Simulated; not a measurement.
Reaction (formal exchange of groups at the Si–F bond): `N=C[SiH2]F` + `CCO` → `N=C[SiH2]O` + `CCF`

Gas-phase electronic energies from the program, PBE0-D4/def2-TZVP geometries. CCSD(T)/CBS adds triple-zeta CCSD(T) − MP2 to the extrapolated MP2 energy (def2 sets, frozen cores). Functionals use def2-TZVPP. B3LYP here is the variant with VWN-RPA as its local correlation; programs differ in this. HSE06 is defined as in plane-wave codes. One conformer a species, not always the lowest.

| level | ΔE (kJ/mol) | difference from CCSD(T)/CBS |
| --- | --- | --- |
| revPBE-D4 | 23.3 | -2.3 |
| BLYP-D4 | 22.7 | -2.9 |
| B3LYP-D4 | 22.2 | -3.4 |
| HSE06-D4 | 21.9 | -3.7 |
| ωB97X-V | 21.6 | -4.0 |
| B2PLYP | 23.7 | -1.9 |
| revPBE | 24.7 | -0.9 |
| PBE0 | 22.4 | -3.2 |
| RPA@PBE/def2-TZVPP | 25.7 | 0.1 |
| MP2/def2-SVP | 23.3 | -2.3 |
| CCSD/def2-SVP | 23.0 | -2.6 |
| CCSD(T)/def2-SVP | 22.8 | -2.8 |
| CCSD(T)/def2-TZVPP | 24.7 | -0.9 |
| HF/CBS(def2) | 24.3 | -1.3 |
| MP2/CBS(def2) | 26.4 | 0.8 |
| CCSD/CBS(def2) | 25.8 | 0.2 |
| CCSD(T)/CBS | 25.6 | 0 |

Largest T1 diagnostic among the species: 0.012.

Leaving LDA and LC-ωPBE aside and taking each functional with its dispersion term where it has one, the values, not all of them listed here, spread over 2.8 kJ/mol, from CAM-B3LYP-D4 to B2PLYP. LDA lies −5.6 kJ/mol from PBE without D4.

CCSD(T)/CBS has its own doubt, a few kJ/mol and more with outer-core shells, so smaller differences from it don't rank the levels.

Wall times of runs on species here (8 to 9 atoms): HSE06-D4/def2-TZVPP single point, 1.7 s; CCSD(T)/def2-SVP single point (4 runs), 0.85 to 3.1 s each; B3LYP-D4/def2-TZVPP single point (4 runs), 2 to 4.3 s each; PBE0-D4/def2-TZVP vibrational analysis (4 runs), 30 s to 2 min each. They ran on 2 threads of Arm Neoverse V1 or Arm Neoverse V2 (where recorded). Some hosts were shared, and the program was a development build.
